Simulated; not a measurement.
One composition, many first guesses: [TiH3]+. Multiplicity 1 throughout.

Calculation: frozen-core CCSD(T)/def2-TZVP, restricted.

```
                               start                                                                                 first stationary point                                final structure  point group  ΔE (kcal/mol)
-  ---------------------------------  -----------------------------------------------------------------------------------------------------  ---------------------------------------------  -----------  -------------
A                           T-shaped  first-order saddle (D3h; trigonal planar; against the end: sorted bond angles differing by up to 39°)  same bonds, pyramidal, angles summing to 244°          C3v            0.0
B  pyramidal, angles summing to 284°                                                                                                minimum  same bonds, pyramidal, angles summing to 244°          C3v            0.0
C                    trigonal planar  first-order saddle (D3h; trigonal planar; against the end: sorted bond angles differing by up to 39°)  same bonds, pyramidal, angles summing to 244°          C3v            0.0
```

A symmetric start tends to keep its symmetry and may stop on a saddle point; such points were followed down their imaginary modes. ΔE is the electronic energy of the final structure above the lowest one found. Bonds are judged by distance (1.2 times the sum of covalent radii, 1.32 for bridging hydrogen, 1.5 where pieces are held stiffly; atoms across a flat four-ring of two O, N, S or halogen bridges, and doubly bridged s-block atoms, are not joined). An optimiser finds the nearest stationary point, so a lower structure may exist.
The log notes that the restricted HF determinant, a minimum among restricted ones, is lowered by spin polarisation, as is common in HF with low-lying triplets, stretched bonds or diradicals. Frozen core orbitals: 5, fewer than the noble-gas cores hold. The multiplicity was held at 1; other spin states were not compared, and one may lie lower.
